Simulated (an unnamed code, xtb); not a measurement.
C2H11B3NP: which of two isomers lies lower

Structure X: `BPBNB(C)C`, a singlet. Structure Y: `BNBPB(C)C`, a singlet. Both are isolated molecules in the gas phase, relaxed with PBE0-D3(BJ)/def2-SVP; each stands in its lowest conformer found.

X (Å):

```xyz
18

C     1.8756   -0.1183   -0.6926
C     1.3597    0.3625   -3.3337
B    -2.0654   -1.9026    2.2797
B    -1.3216   -0.8364   -0.6416
B     0.8647   -0.0685   -1.9010
N    -0.5227   -0.4108   -1.7323
P    -0.8663   -1.1508    1.1436
H    -3.1961   -2.0334    1.8839
H    -1.7237   -2.2207    3.3906
H     0.4723   -1.0845    1.5718
H    -2.5018   -1.0333   -0.8177
H    -1.0604   -0.3271   -2.5911
H     1.5377    0.5212    0.1401
H     2.8871    0.2047   -0.9775
H     1.9523   -1.1420   -0.2882
H     2.1839   -0.2971   -3.6567
H     0.5898    0.3610   -4.1209
H     1.8010    1.3734   -3.2857
```

Y (Å):

```
atom    x (Å)    y (Å)    z (Å)
   C  -0.5998   0.3938  -2.1634
   C  -1.7108   2.3931  -0.6639
   B  -1.5422  -0.5972   4.4622
   B  -0.8961   0.4993   2.2725
   B  -0.7930   1.1234  -0.7841
   N  -0.8078  -0.5341   3.2542
   P   0.1658   0.5364   0.7252
   H  -1.3793  -1.5395   5.2026
   H  -2.3157   0.2912   4.7251
   H  -0.1701  -1.3029   3.0676
   H  -1.6382   1.4297   2.4690
   H   0.6502  -0.7772   0.4839
   H   0.2788  -0.2638  -2.2300
   H  -0.5874   1.1010  -3.0089
   H  -1.4918  -0.2435  -2.3146
   H  -1.8998   2.7557   0.3555
   H  -1.2361   3.2128  -1.2336
   H  -2.6788   2.2107  -1.1614
```

Runs give these differences E(Y) − E(X): GFN2-xTB −0.57 kcal/mol; HF/STO-3G −4.38 kcal/mol (at GFN2-xTB geometries); r2SCAN-D4/def2-SVP −0.65 kcal/mol (at GFN2-xTB geometries).

Task: Estimate E(Y) − E(X) at the level CCSD(T)/def2-SVP + ΔMP2/def2-TZVPP.

Result: Calculated at CCSD(T)/def2-SVP + ΔMP2/def2-TZVPP: E(Y) − E(X) = −1.43 kcal/mol, so structure Y lies lower.

Level by level:

```tsv
level	geometry	E(Y) − E(X) (kcal/mol)	departure from the last row (kcal/mol)	job, with rough time for the two
GFN2-xTB	GFN2-xTB	−0.57	+0.86	optimisation
HF/STO-3G	GFN2-xTB	−4.38	−2.95	single point, 0.38 s
r2SCAN-D4/def2-SVP	GFN2-xTB	−0.65	+0.78	single point, 2.3 s
PBE0-D3(BJ)/def2-SVP	PBE0-D3(BJ)/def2-SVP	−0.84	+0.59	optimisation, 84 s
HF/def2-SVP	PBE0-D3(BJ)/def2-SVP	−3.42	−1.99	part of the CCSD(T) run
MP2/def2-SVP	PBE0-D3(BJ)/def2-SVP	−2.14	−0.71	part of the CCSD(T) run
CCSD(T)/def2-SVP	PBE0-D3(BJ)/def2-SVP	−2.05	−0.62	single point
CCSD(T)/def2-SVP + ΔMP2/def2-TZVPP	PBE0-D3(BJ)/def2-SVP	−1.43		single point, 33 s
```

As drawn, both hold the same kinds of bond in the same numbers.

The levels shown agree on the order. The largest departure from CCSD(T)/def2-SVP + ΔMP2/def2-TZVPP is that of HF/STO-3G, 2.95 kcal/mol. The last row adds to CCSD(T) the change of the MP2 difference between the two basis sets, here +0.62 kcal/mol.

With thermal terms from frequencies at re-optimised GFN2-xTB minima (ideal gas, soft modes damped towards free rotors, one conformer each, 298.15 K, 1 atm): the zero-point term adds −0.11 kcal/mol; ΔH is −1.37 and ΔG −1.99 kcal/mol.

The correlated steps freeze 11 core orbitals. Programs: unnamed code, xtb 6.7.1; the last row on 4 threads of Intel(R) Xeon(R) 6975P-C (Granite Rapids) on a shared host.

Wall time of the runs with 18 atoms in the input: unnamed code (10 runs), 0.16 to 47 s each. They ran on 4 threads of Intel Xeon 6975P-C (Granite Rapids). The machines were shared, so the times are rough. The unnamed code was a development build.
